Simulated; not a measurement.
Gas-phase electronic energies from the program, PBE0-D4/def2-TZVP geometries. CCSD(T)/CBS is the MP2 limit (def2-TZVPP, def2-QZVPP) plus CCSD(T) − MP2 in def2-TZVPP, frozen cores. DFT in def2-TZVPP. B3LYP here is the variant with VWN-RPA as its local correlation; programs differ in this. Elements past krypton have def2 core potentials. For Sn outer-core shells are correlated without core-valence functions, which leaves a few kJ/mol of doubt a bond. One conformer a species, not always the lowest.

Consider the substitution at a C–Si bond: `FC[SiH2][SiH3]` + `[SH][SnH2][Cl]` → `FC[S][SnH2][Cl]` + `[SiH3][SiH3]`.

```csv
level,ΔE (kJ/mol),difference from CCSD(T)/CBS
PBE-D4,15.9,-3.0
r2SCAN-D4,18.0,-0.9
PBE0-D4,18.3,-0.6
B3LYP-D4,18.6,-0.3
ωB97X-V,18.9,0.0
ωB97M-V,20.5,1.6
B2PLYP,20.5,1.6
PBE,18.1,-0.8
r2SCAN,18.5,-0.4
PBE0,20.3,1.4
B3LYP,22.4,3.5
HF/def2-TZVPP,25.2,6.3
MP2/def2-TZVPP,17.7,-1.2
SCS-MP2/def2-TZVPP,18.7,-0.2
CCSD/def2-TZVPP,22.1,3.2
CCSD(T)/def2-TZVPP,19.7,0.8
HF/def2-QZVPP,25.4,6.5
MP2/def2-QZVPP,17.3,-1.6
SCS-MP2/def2-QZVPP,18.6,-0.3
HF/CBS(def2),25.5,6.6
MP2/CBS(def2),16.9,-2.0
CCSD/CBS(def2),21.3,2.4
CCSD(T)/CBS,18.9,0
```

Largest T1 diagnostic among the species: 0.013.

In def2-TZVPP, CCSD(T) changes the Hartree–Fock value by −5.5 kJ/mol (the triples alone add −2.4 kJ/mol) and MP2 changes it by −7.5 kJ/mol. The D4 term adds −3.8 kJ/mol with B3LYP and −1.9 kJ/mol with PBE0; it sums over pairs of atoms, weighted by their polarisabilities, and B3LYP, whose exchange is more repulsive, gets the larger term.

CCSD(T)/CBS has its own doubt, a few kJ/mol and more with outer-core shells, so smaller differences from it don't rank the levels.

Wall times of runs on species here (6 to 11 atoms): PBE-D4/def2-TZVPP single point (4 runs), 1.2 to 4.9 s each; B3LYP-D4/def2-TZVPP single point (4 runs), 1.9 to 11 s each; MP2/def2-QZVPP single point (4 runs), 8.5 to 37 s each; CCSD(T)/def2-TZVPP single point (4 runs), 6.5 s to 8 min each. They ran on 2 to 4 threads of Arm Neoverse N1 or Arm Neoverse V2 (where recorded). Some hosts were shared, and the program was a development build.
